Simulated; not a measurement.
Computed with an electronic-structure code on PBE0-D4/def2-TZVP structures; ΔE is electronic, products minus reactants. CCSD(T)/CBS is the MP2 limit (def2-TZVPP, def2-QZVPP) plus CCSD(T) − MP2 in def2-TZVPP, frozen cores. DFT in def2-TZVPP. def2 core potentials past Kr. For Sn outer-core shells are correlated without core-valence functions, which leaves a few kJ/mol of doubt a bond. Each species was taken in one conformer, which may not be the lowest.

Consider the isomerisation: `O=C[SiH2][SnH2][OH]` → `O[SiH]1O[CH2][SnH2]1`.

| species | PBE-D4 energy (Eh) |
| --- | --- |
| `O=C[SiH2][SnH2][OH]` | -695.67195 |
| `O[SiH]1O[CH2][SnH2]1` | -695.73284 |

Task: Work out ΔE.

Result: ΔE = (-695.73284) − (-695.67195) = -0.06089 Eh = -159.9 kJ/mol. CCSD(T)/CBS gives -177.1 kJ/mol.

Largest T1 diagnostic among the species: 0.015.

From PBE to PBE0 (25 % exact exchange), in def2-TZVPP and without D4, ΔE moves by −16.3 kJ/mol. In def2-TZVPP, CCSD(T) changes the Hartree–Fock value by −15.5 kJ/mol (the triples alone add +1.7 kJ/mol) and MP2 changes it by −31.3 kJ/mol.

Wall times of runs on species here (11 atoms): PBE-D4/def2-TZVPP single point (2 runs), 2.5 to 3 s each; CCSD(T)/def2-TZVPP single point (2 runs), 4.6 to 4.9 min each. They ran on 4 threads of Arm Neoverse V2. The hosts were shared, and the program was a development build.
